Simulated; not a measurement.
Input (HF/def2-QZVPP):
A basis named .json is the Basis Set Exchange file of that set.

Input:
```yaml
crystal:
  periodic: [false, false, false]
  atoms:
    - {symbol: Hf, position_ang: [0.00000000, -0.00000000, 0.00000000]}
    - {symbol: F, position_ang: [1.89646118, -0.21731765, -0.11965424]}
    - {symbol: F, position_ang: [-0.91429806, -0.45298493, 1.61770603]}
    - {symbol: F, position_ang: [-0.98216312, 0.67030258, -1.49805179]}
basis:
  gaussian:
    orbitals: def2-QZVPP.json
hamiltonian:
  xc: hf
magnetization: {spin_polarized: true, initial_magnetization: 1}
```

End of the output:

```
integrals: 0.14 GiB planned
1348 factors; their error is unknown
mean field: 1.23 GiB planned
mean field evaluation 1: about -9413.9695 eV, gradient 4.0e1 eV
mean field evaluation 2: about -9416.7257 eV, gradient 3.5e1 eV
mean field evaluation 4: about -9420.1808 eV, gradient 1.4e0 eV
mean field evaluation 8: about -9420.2544 eV, gradient 2.9e-2 eV
mean field evaluation 16: about -9416.0603 eV, gradient 3.0e0 eV
mean field -9420.33373921 eV, -346.1908795843 hartree, gradient 1.7e-5 eV, S^2 0.753134; 0 other end points of the search recorded, 0 dependent functions left out
reference -9420.33373921 eV, -346.1908795843 hartree; 20, 19 occupied and 232, 233 virtual orbitals, 1348 factors
Total energy: -9420.33373921 eV, -346.1908795843 hartree
```

The spin state was set by rule; other spins were not relaxed.
